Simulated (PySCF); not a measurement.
## Distorted geometries of Sm(HCOO)3

Sm(HCOO)3 (singlet in the valence; each metal's 4f electrons, 5 of them, lie in its core potential, out of spins and levels). PySCF 2.14.0, RKS B3LYP, Sm lcecp-1-SVP with ECP51, O def2-SVP, C def2-SVP, H def2-SVP; non-relativistic Hamiltonian with scalar-relativistic core potentials where named; density fitting; no spin-orbit coupling. Relaxed geometry:

```xyz
13

Sm    0.0000    0.0000    0.0000
O     2.1270   -0.1654    1.0913
O     2.1270    0.1654   -1.0913
C     2.7463    0.0000    0.0000
H     3.8571    0.0000    0.0000
O    -0.9203    1.9247    1.0913
O    -1.2067    1.7593   -1.0913
C    -1.3732    2.3784    0.0000
H    -1.9286    3.3404    0.0000
O    -1.2067   -1.7593    1.0913
O    -0.9202   -1.9247   -1.0913
C    -1.3732   -2.3784    0.0000
H    -1.9285   -3.3404    0.0000
```

Q: Order these distorted geometries by energy above the relaxed one, lowest first.
A.
```xyz
13

Sm   -0.0556    0.2274    0.2045
O     2.2254   -0.0364    1.1285
O     1.7864    0.3332   -1.1821
C     2.8307    0.0975   -0.1449
H     4.0661    0.0034    0.0020
O    -0.8500    1.8330    1.0164
O    -1.3183    1.6567   -1.2295
C    -1.4092    2.3082   -0.0488
H    -2.0188    3.1562    0.1398
O    -1.1466   -1.9728    0.9262
O    -0.8179   -2.0696   -0.9447
C    -1.2825   -2.2798   -0.0603
H    -2.0097   -3.2570    0.1929
```
B.
```xyz
13

Sm    0.0040   -0.0362   -0.0038
O     2.1011   -0.2649    1.0432
O     2.0996    0.1413   -1.1470
C     2.7212    0.0215    0.0044
H     3.9166   -0.1077    0.0098
O    -0.7879    2.0509    1.0863
O    -1.2705    1.7384   -1.0320
C    -1.2163    2.4669    0.2045
H    -1.8398    3.5917   -0.0287
O    -1.2847   -1.7523    1.1323
O    -0.9425   -1.9699   -1.0531
C    -1.4334   -2.6529   -0.0629
H    -2.0673   -3.2269   -0.1531
```
C.
```xyz
13

Sm    0.2856    0.0343    0.1422
O     2.2867   -0.1278    1.3707
O     2.1244    0.4555   -1.1990
C     2.4117   -0.0578    0.0335
H     3.8376   -0.0967   -0.4753
O    -0.9454    1.7281    1.2859
O    -1.1534    1.5156   -0.9281
C    -1.3592    2.4306   -0.0672
H    -2.1624    3.1774   -0.0510
O    -1.1874   -1.9564    1.0130
O    -0.7429   -1.6222   -1.1158
C    -1.4104   -2.3943    0.1245
H    -1.9849   -3.0863   -0.1335
```

A: B (6.26 eV), A (11.13 eV), C (12.96 eV).

Q: Which forces (eV/Å) act in the one that lies 11.13 eV up?

A: 
```
Sm    3.84  -7.72  -2.25
O     2.57   0.68  -5.71
O     6.17  -0.83   3.73
C    -5.97   0.15   3.42
H    -3.17   0.37  -1.67
O    -2.41   5.09   1.63
O    -0.24   2.80   4.81
C     0.16  -2.97  -3.43
H    -0.92   1.52  -0.52
O     4.78  13.20  31.50
O    14.73   7.95 -31.48
C   -19.01 -19.94   2.37
H    -0.52  -0.29  -2.40
```
Forces carry noise of the integration grid, about 0.01 to 0.03 eV/Å.

An lcecp potential fixes the number of 4f electrons, so in runs with it no electron can move into or out of that shell.

Timing: 4 timed runs behind this (inputs of 13 atoms) needed 10 to 87 s of wall time each, on 4 threads of Arm Neoverse V1. The hosts were shared, so the times are rough.
